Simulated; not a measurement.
Reactions of CH5AlF2Si (`[F][AlH][CH](F)[SiH3]`).

Isolated molecules relaxed with PBE0-D4/def2-TZVP; ΔE leaves out vibrations. CCSD(T)/CBS is the MP2 limit (def2-TZVPP, def2-QZVPP) plus CCSD(T) − MP2 in def2-TZVPP, frozen cores. This one scheme is used for every species. DFT in def2-TZVPP. def2 core potentials past Kr. For Ga, Sc, Se, Te outer-core shells are correlated without core-valence functions, which leaves a few kJ/mol of doubt a bond. Scalar relativity is left out up to krypton. Each species was taken in one conformer, which may not be the lowest.

```
                                                                                       reaction  PBE-D4 (kcal/mol)  r2SCAN-D4 (kcal/mol)
               `[F][AlH][CH](F)[SiH3]` + `C=C(O)[SiH3]` → `C=C([SiH3])[O][AlH][F]` + `FC[SiH3]`              -31.3                 -34.3
                             `[F][AlH][CH](F)[SiH3]` + `N=CO` → `N=[C](O)[AlH][F]` + `FC[SiH3]`                2.2                   2.5
  `[F][AlH][CH](F)[SiH3]` + `[OH][Ga]([OH])[OH]` → `[OH][Ga]([OH])[O][SiH3]` + `F[CH2][AlH][F]`              -20.2                 -23.4
                                  `[F][AlH][CH](F)[SiH3]` + `BO` → `OBC(F)[SiH3]` + `[F][AlH2]`               -4.2                  -4.7
                               `[F][AlH][CH](F)[SiH3]` + H₂Te → `FC([SiH3])[TeH]` + `[F][AlH2]`                5.9                   6.8
                         `[F][AlH][CH](F)[SiH3]` + `O[SiH3]` → `[F][AlH][O][SiH3]` + `FC[SiH3]`              -37.4                 -41.2
            `[F][AlH][CH](F)[SiH3]` + `N[SiH2][SeH]` → `N[SiH]([SiH3])[SeH]` + `F[CH2][AlH][F]`               -1.9                  -0.1
                     `[F][AlH][CH](F)[SiH3]` + `CN[SiH3]` → `C[N]([SiH3])[AlH][F]` + `FC[SiH3]`              -23.7                 -25.9
`[F][AlH][CH](F)[SiH3]` + `[NH2][Sc]([OH])[OH]` → `[NH2][Sc]([OH])[O][SiH3]` + `F[CH2][AlH][F]`              -23.8                 -27.0
                       `[F][AlH][CH](F)[SiH3]` + `CCB(O)S` → `CCB(S)O[SiH3]` + `F[CH2][AlH][F]`              -17.5                 -20.1
```

Task: Give the CCSD(T)/CBS values in the same order. (Best estimate.)

Result: Computed: -35.0, 1.7, -24.5, -4.4, 4.8, -41.9, 0.1, -26.5, -28.2, -21.5 kcal/mol.

Largest T1 diagnostic: 0.016, for `[NH2][Sc]([OH])[OH]`.

Wall-clock times of runs on species here (3 to 15 atoms): PBE-D4/def2-TZVPP single point (24 runs), 0.3 to 4.6 s each on 2 to 4 threads, plus one NVIDIA H100 GPU for 2 of the runs; r2SCAN-D4/def2-TZVPP single point (24 runs), 0.6 to 7.5 s each on 2 to 4 threads, plus one NVIDIA H100 GPU for 2 of the runs; PBE0-D4/def2-TZVP relaxation (24 runs), 1.4 to 92 s each on 2 to 4 threads, plus one NVIDIA H100 GPU for 3 of the runs; PBE0-D4/def2-TZVP vibrational analysis (18 runs), 1.5 s to 3.9 min each on 2 to 4 threads, plus one NVIDIA H100 GPU for one of the runs. They ran on various AMD EPYC, Arm Neoverse and Intel Xeon processors (where recorded). Some hosts and some GPUs were shared, and the program was a development build.
